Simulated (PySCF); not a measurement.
Al2(mu-F)2(H)4 (Al2F2H4), SMILES [AlH2][F].[F][AlH2] (of the two monomers; the molecule is their bridged dimer), neutral, multiplicity 1. Atoms are numbered in the order given.

```xyz
8

Al     0.0000     0.0000    -1.4144
Al     0.0000     0.0000     1.4144
F      0.0000     1.1887     0.0000
H     -1.4165     0.0000    -2.0995
H      1.4165     0.0000    -2.0995
F      0.0000    -1.1887     0.0000
H     -1.4165     0.0000     2.0995
H      1.4165     0.0000     2.0995
```
Charge 0, spin multiplicity 1.

Coordinates come from a ωB97X-D3(BJ)/def2-SVP optimisation. The isomer is the one that the SMILES or the coordinates give; other isomers of the formula were not compared.

These are ωB97X-D3(BJ)/def2-SVP run with PySCF values and carry that method's errors.

Frequencies are harmonic and unscaled.

```json
[
 {"mode": "1", "ν (cm⁻¹)": "116", "IR (km/mol)": "0.6", "Raman (Å⁴/amu)": "0.0", "depolarisation": "–", "moving atoms (share of kinetic energy)": "F 47 %, H 30 %, Al 23 %"},
 {"mode": "2", "ν (cm⁻¹)": "364", "IR (km/mol)": "0.0", "Raman (Å⁴/amu)": "1.0", "depolarisation": "0.42", "moving atoms (share of kinetic energy)": "Al 60 %, F 32 %, H 8 %"},
 {"mode": "3", "ν (cm⁻¹)": "418", "IR (km/mol)": "0.0", "Raman (Å⁴/amu)": "0.0", "depolarisation": "–", "moving atoms (share of kinetic energy)": "H 100 %"},
 {"mode": "4", "ν (cm⁻¹)": "428", "IR (km/mol)": "0.0", "Raman (Å⁴/amu)": "0.5", "depolarisation": "0.75", "moving atoms (share of kinetic energy)": "F 59 %, Al 38 %"},
 {"mode": "5", "ν (cm⁻¹)": "458", "IR (km/mol)": "0.0", "Raman (Å⁴/amu)": "25.2", "depolarisation": "0.75", "moving atoms (share of kinetic energy)": "H 87 %, F 13 %"},
 {"mode": "6", "ν (cm⁻¹)": "495", "IR (km/mol)": "1.2", "Raman (Å⁴/amu)": "0.0", "depolarisation": "–", "moving atoms (share of kinetic energy)": "F 55 %, Al 26 %, H 19 %"},
 {"mode": "7", "ν (cm⁻¹)": "497", "IR (km/mol)": "0.0", "Raman (Å⁴/amu)": "11.5", "depolarisation": "0.75", "moving atoms (share of kinetic energy)": "H 86 %, Al 14 %"},
 {"mode": "8", "ν (cm⁻¹)": "578", "IR (km/mol)": "324.3", "Raman (Å⁴/amu)": "0.0", "depolarisation": "–", "moving atoms (share of kinetic energy)": "F 60 %, Al 39 %"},
 {"mode": "9", "ν (cm⁻¹)": "598", "IR (km/mol)": "0.0", "Raman (Å⁴/amu)": "4.9", "depolarisation": "0.12", "moving atoms (share of kinetic energy)": "F 68 %, Al 29 %"},
 {"mode": "10", "ν (cm⁻¹)": "598", "IR (km/mol)": "240.8", "Raman (Å⁴/amu)": "0.0", "depolarisation": "–", "moving atoms (share of kinetic energy)": "H 72 %, Al 15 %, F 13 %"},
 {"mode": "11", "ν (cm⁻¹)": "678", "IR (km/mol)": "0.0", "Raman (Å⁴/amu)": "24.7", "depolarisation": "0.75", "moving atoms (share of kinetic energy)": "H 87 %, F 12 %"},
 {"mode": "12", "ν (cm⁻¹)": "754", "IR (km/mol)": "645.0", "Raman (Å⁴/amu)": "0.0", "depolarisation": "–", "moving atoms (share of kinetic energy)": "H 77 %, Al 18 %"},
 {"mode": "13", "ν (cm⁻¹)": "759", "IR (km/mol)": "577.9", "Raman (Å⁴/amu)": "0.0", "depolarisation": "–", "moving atoms (share of kinetic energy)": "H 96 %"},
 {"mode": "14", "ν (cm⁻¹)": "799", "IR (km/mol)": "0.0", "Raman (Å⁴/amu)": "25.9", "depolarisation": "0.74", "moving atoms (share of kinetic energy)": "H 90 %, Al 10 %"},
 {"mode": "15", "ν (cm⁻¹)": "2004", "IR (km/mol)": "145.5", "Raman (Å⁴/amu)": "0.0", "depolarisation": "–", "moving atoms (share of kinetic energy)": "H 99 %"},
 {"mode": "16", "ν (cm⁻¹)": "2014", "IR (km/mol)": "0.0", "Raman (Å⁴/amu)": "396.8", "depolarisation": "0.09", "moving atoms (share of kinetic energy)": "H 99 %"},
 {"mode": "17", "ν (cm⁻¹)": "2016", "IR (km/mol)": "0.0", "Raman (Å⁴/amu)": "56.3", "depolarisation": "0.75", "moving atoms (share of kinetic energy)": "H 94 %"},
 {"mode": "18", "ν (cm⁻¹)": "2020", "IR (km/mol)": "519.3", "Raman (Å⁴/amu)": "0.0", "depolarisation": "–", "moving atoms (share of kinetic energy)": "H 94 %"}
]
```
